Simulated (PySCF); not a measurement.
# Bonding in `C/N=C\C(C)(C)[S-]`

Compound: C5H10NS (charge -1).
Atom-mapped SMILES: `[CH3:1]/[N:2]=[CH:3]\[C:4]([CH3:5])([CH3:6])[S-:7]` (hydrogens: H8, H9, H10 on C1; H11 on C3; H12, H13, H14 on C5; H15, H16, H17 on C6)

Cartesian coordinates in Å at the GFN2-xTB level; atoms count from 1:
```
atom  x, y, z in Å
C1     2.390   -0.063   -0.264
N2     1.589   -1.179    0.160
C3     0.337   -1.081    0.400
C4    -0.679    0.009    0.373
C5    -2.077   -0.542    0.092
C6    -0.437    1.232   -0.504
S7    -0.476    0.384    2.149
H8     2.091    0.348   -1.237
H9     2.371    0.746    0.474
H10    3.422   -0.422   -0.351
H11   -0.086   -2.016    0.771
H12   -2.827    0.221    0.301
H13   -2.281   -1.398    0.734
H14   -2.170   -0.853   -0.953
H15    0.453    1.769   -0.192
H16   -1.286    1.911   -0.408
H17   -0.338    0.945   -1.555
```

Bond orders from the PBE0/pcSseg-1 density (PySCF). Geometry: GFN2-xTB, one conformer, isolated ion. The pcSseg-1 basis has no diffuse functions, a weakness for an anion.

Problem. Where do the orders between heavy atoms depart from those drawn in the SMILES?

Solution. The largest departure is 0.105, at C4–S7 (drawn single, 1.105).

Problem. Give the Mayer order of every bond between heavy atoms, beside its length.

Solution. 
| bond | drawn as | length (Å) | Mayer order |
| --- | --- | --- | --- |
| C1–N2 | single | 1.437 | 1.004 |
| N2–C3 | double | 1.279 | 1.902 |
| C3–C4 | single | 1.489 | 0.928 |
| C4–C5 | single | 1.529 | 0.976 |
| C4–C6 | single | 1.524 | 0.978 |
| C4–S7 | single | 1.827 | 1.105 |

By pair of heavy elements: C–N: lowest C1–N2 (1.004, 1.437 Å), highest N2–C3 (1.902, 1.279 Å). C–C: lowest C3–C4 (0.928, 1.489 Å), highest C4–C6 and C4–C5 (0.978, 1.524 Å); in 2 of the 3 pairs the longer bond (by over 0.003 Å) has the higher order (by 0.02 or more). Bonds named together lie within 0.004.

Problem. And the bonds to hydrogen?

Solution. C–H: 0.94 to 0.98 (10 bonds).

Problem. Sum the orders of all bonds at each heavy atom with more than one neighbour and set the sums beside the valence in the SMILES.

Solution. C1 3.875 (drawn 4), N2 2.906 (drawn 3), C3 3.786 (drawn 4), C4 3.987 (drawn 4), C5 3.859 (drawn 4), C6 3.859 (drawn 4). Orders between atoms that aren't bonded are not in these sums.

For a closed shell the Mayer order of atoms A and B is Σ (PS)μν (PS)νμ over the basis functions μ on A and ν on B, with P the density and S the overlap matrix.

Cost: the PBE0/pcSseg-1 NMR shielding run behind this (17 atoms in its input) took 37 s of wall time on one thread of Intel Xeon Platinum 8259CL, with a peak memory of 0.8 GiB. The host was shared with other jobs, which can slow a run.
